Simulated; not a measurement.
A geometry optimisation was started from the structure below. C2H9NSi (intended: SMILES C[SiH2]CN), every atom displaced at random, sigma 0.10 A.

```xyz
13

C      1.2359     1.0768    -0.9179
Si     0.5413    -0.7669    -0.7774
C     -0.6424    -0.7624     0.8855
N     -1.6589     0.2656     0.7497
H      1.7980     1.1507    -0.2376
H      1.9921     1.0365    -1.7526
H      0.3695     1.7890    -1.0867
H      1.3805    -1.6961    -0.6192
H     -0.3921    -1.0401    -1.6860
H     -0.0555    -0.6662     1.6888
H     -0.9490    -1.6994     1.0659
H     -1.3043     1.1580     0.8719
H     -2.3152     0.1545     1.8156
```
Charge 0, spin multiplicity 1.

Problem. Where does a relaxation with PBE0/def2-TZVP, restricted as run take it?

Solution. After 11 energy evaluations the energy has fallen by 91.5 kcal/mol and the intended bonds are there. Against the start: Newly counted as bonds: N4–H13 (1.26 → 1.01 Å). The end point (C1): minimum.

Final geometry:
```xyz
13

C      1.1778     0.9952    -0.9423
Si     0.4429    -0.7074    -0.6703
C     -0.6124    -0.7601     0.8926
N     -1.6364     0.2805     0.8657
H      1.7987     1.2999    -0.0959
H      1.8045     1.0047    -1.8371
H      0.3932     1.7431    -1.0822
H      1.5389    -1.7097    -0.5262
H     -0.3840    -1.0888    -1.8479
H      0.0413    -0.7398     1.7802
H     -1.1073    -1.7373     0.9037
H     -1.2155     1.2004     0.8846
H     -2.2418     0.2194     1.6749
```

Bonds are judged by distance (1.2 times the sum of covalent radii, 1.32 for bridging hydrogen, 1.5 where pieces are held stiffly; atoms across a flat four-ring of two O, N, S or halogen bridges, and doubly bridged s-block atoms, are not joined).

The first relaxation and Hessian took around 8 core-minutes (rough).
